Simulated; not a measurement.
The same redistribution along the group F, Cl, Br.

Computed with an electronic-structure code on PBE0-D4/def2-TZVP structures; ΔE is electronic, products minus reactants. CBS: MP2 limit from def2 TZ/QZ plus the TZ coupled-cluster correction, frozen cores. This one scheme is used for every species. DFT in def2-TZVPP. For Br outer-core shells are correlated without core-valence functions, which leaves a few kJ/mol of doubt a bond. Scalar relativity is left out up to krypton. One conformer a species, not always the lowest.

```json
{"reaction": "`[CH3][Al]([F])[SH]` + `[NH2][Al]([SH])[SH]` → `[CH3][Al]([NH2])[SH]` + `[F][Al]([SH])[SH]`", "B2PLYP (kcal/mol)": "0.9", "CCSD(T)/CBS(def2) (kcal/mol)": "0.9"}
{"reaction": "`[CH3][Al]([SH])[Cl]` + `[NH2][Al]([SH])[SH]` → `[CH3][Al]([NH2])[SH]` + `[SH][Al]([SH])[Cl]`", "B2PLYP (kcal/mol)": "0.9", "CCSD(T)/CBS(def2) (kcal/mol)": "0.9"}
{"reaction": "`[CH3][Al]([SH])[Br]` + `[NH2][Al]([SH])[SH]` → `[CH3][Al]([NH2])[SH]` + `[SH][Al]([SH])[Br]`", "B2PLYP (kcal/mol)": "1.1", "CCSD(T)/CBS(def2) (kcal/mol)": "1.0"}
```

Largest T1 diagnostic: 0.012, for `[F][Al]([SH])[SH]`.

Wall times of runs on species here (6 to 10 atoms): PBE0-D4/def2-TZVPP single point (8 runs), 1.6 to 4.9 s each; PBE0-D4/def2-TZVP vibrational analysis (8 runs), 47 s to 3.5 min each. They ran on 2 to 4 threads of Arm Neoverse V1 (where recorded). Some hosts were shared, so the times are rough. The program was a development build.
